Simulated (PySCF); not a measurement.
**Ti(NHMe)4: computed shieldings and shifts**

Ti(NHMe)4, C4H16N4Ti, point group C1.

Bonds: Ti1-N2, Ti1-N8, Ti1-N14, Ti1-N20, N2-C3, N8-C9, N14-C15, N20-C21. N2 carries H4; C3 carries H5, H6, H7; N8 carries H10; C9 carries H11, H12, H13; N14 carries H16; C15 carries H17, H18, H19; N20 carries H22; C21 carries H23, H24, H25.

GIAO calculations in PySCF on the PBE0-D3(BJ)/def2-SVP structure: isolated species, non-relativistic, equivalent atoms averaged; basis pcSseg-1 (pcSseg-2 on Ti).

(1) Give the isotropic shieldings (ppm) with B3LYP, PBE, PBE0.

(2) And the chemical shifts, against references computed in the same way?

(3) Which part of the shielding of Ti1 depends on the functional?

Results:

(1) 
| atoms | environment | B3LYP | PBE | PBE0 |
| --- | --- | --- | --- | --- |
| Ti1 | Ti bonded to 4 N | -673 | -719 | -621 |
| N2/N8/N14/N20 | nitrogen bonded to C, Ti, H | 39.6 | 47.9 | 50.9 |
| C3/C9/C15/C21 | carbon bonded to N, 3 H | 140.8 | 140.7 | 146.8 |
| H4/H10/H16/H22 | hydrogen on a nitrogen bonded to C, Ti | 25.45 | 25.24 | 25.41 |
| H5/H6/H7/H11/H12/H13/H17/H18/H19/H23/H24/H25 | hydrogen on a carbon bonded to N | 28.10 | 27.82 | 28.03 |
| HOMO–LUMO gap (eV) | – | 5.19 | 3.39 | 5.69 |

(2) 
| atoms | nucleus, reference | B3LYP | PBE | PBE0 |
| --- | --- | --- | --- | --- |
| Ti1 | 49Ti, TiCl4 | -328 | -268 | -319 |
| N2/N8/N14/N20 | 15N, NH3 | 223.9 | 217.2 | 214.8 |
| C3/C9/C15/C21 | 13C, TMS | 38.4 | 39.3 | 37.6 |
| H4/H10/H16/H22 | 1H, TMS | 5.93 | 5.96 | 5.85 |
| H5/H6/H7/H11/H12/H13/H17/H18/H19/H23/H24/H25 | 1H, TMS | 3.28 | 3.38 | 3.23 |

(3) Diamagnetic: B3LYP 1615, PBE 1617, PBE0 1614 ppm; paramagnetic: B3LYP -2288, PBE -2336, PBE0 -2235 ppm. The diamagnetic part, set mainly by inner electrons, hardly moves; the paramagnetic part goes with low-lying magnetically allowed excitations and carries the spread.

Experimental scales use liquid or dissolved standards, which lie at an offset from isolated NH3 (liquid NH3: subtract about 20 ppm). Unscaled 15N shifts of sp2 nitrogen come out 20 to 40 ppm too high even then.

Wall times with 25 atoms in the input: B3LYP/pcSseg-1 Ti:pcSseg-2 NMR shielding, 1.7 min; PBE/pcSseg-1 Ti:pcSseg-2 NMR shielding, 2.1 min; PBE0/pcSseg-1 Ti:pcSseg-2 NMR shielding, 2.5 min. They ran on one thread of Arm Neoverse V1. This isn't a like-for-like benchmark. The hosts were shared with other jobs, which can slow a run.
